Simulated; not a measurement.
Cf III, configuration [Rn] 5f10. Method: scalar-relativistic Kohn-Sham, revPBE, spin-polarised, spherical densities, point nucleus; open shells are filled with parallel spins first (spin-orbit coupling, left out, can overturn this in heavy ions); computed with a radial shooting solver on a logarithmic mesh with Libxc functionals.

Unscreened Slater integrals over Kohn-Sham orbitals (cm^-1). They are taken over the spin-up orbitals.

| integral | value |
|---|---|
| F0(5f,5f) | 171920 |
| F2(5f,5f) | 84249 |
| F4(5f,5f) | 54662 |
| F6(5f,5f) | 40014 |
| F0(5f,6p) | 136360 |
| F2(5f,6p) | 59800 |
| G2(5f,6p) | 39699 |
| G4(5f,6p) | 29090 |
| F0(5f,6s) | 159030 |
| G3(5f,6s) | 49840 |
| F0(6p,6p) | 120850 |
| F2(6p,6p) | 65977 |
| F0(6p,6s) | 133110 |
| G1(6p,6s) | 81068 |
| F0(6s,6s) | 152030 |

Derived for the open shells (J is the average intra-shell exchange parameter used in DFT+U). 5f: F4/F2 = 0.649, F6/F2 = 0.475, J = (286 F2 + 195 F4 + 250 F6)/6435 = 6955 cm^-1.

Timing: the run behind this needed 0.42 s on one thread (processor not recorded).
